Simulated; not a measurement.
Values are calculated unless marked as measured or tabulated.
Neutral dubnium inside a hard spherical wall (all orbitals vanish at R), configuration held at [Rn] 5f14 6d3 7s2 and not refilled when levels cross. Code: a radial shooting solver on a logarithmic mesh with Libxc functionals. Model: scalar-relativistic Kohn-Sham, PBE, spin-polarised, spherical densities, point nucleus; open shells are filled with parallel spins first (spin-orbit coupling, left out, can overturn this in heavy ions). Eigenvalues in eV for spin up, with the zero of energy where the potential of the charges vanishes at infinity; a dash marks a level that is unbound or too diffuse for the functional's potential to be trusted. A positive occupied level is held by the wall or, in an anion where self-interaction has pushed it up, behind a barrier. The pressure on the wall is -dE/dV.

R (bohr)	E (hartree)	kinetic (hartree)	e(6p)	e(5f)	e(7s)	e(6d)	e(7p, empty)	e(7d, empty)	pressure (GPa)
free	-39519.6639	50229.151	-37.120	-23.299	-6.913	-3.432	-1.403	-	0
20	-39519.6639	50229.151	-37.120	-23.299	-6.913	-3.432	-1.403	-	< 0.0001
12	-39519.6639	50229.152	-37.112	-23.290	-6.907	-3.425	-1.357	1.857	0.00109
5	-39519.4668	50230.263	-33.446	-19.402	-3.361	-0.001	5.795	20.206	22.7
3.5	-39518.2410	50235.646	-25.555	-10.495	10.406	9.663	28.841	57.552	399
3	-39516.5498	50242.891	-19.007	-3.044	25.869	18.931	52.258	90.207	1360
2	-39496.7481	50321.841	30.507	44.096	155.13	89.337	220.22	295.46	32000

Time and hardware: 7 timed runs behind this took 0.41 to 0.51 s of wall time each (median 0.45 s), on one thread (processor not recorded).
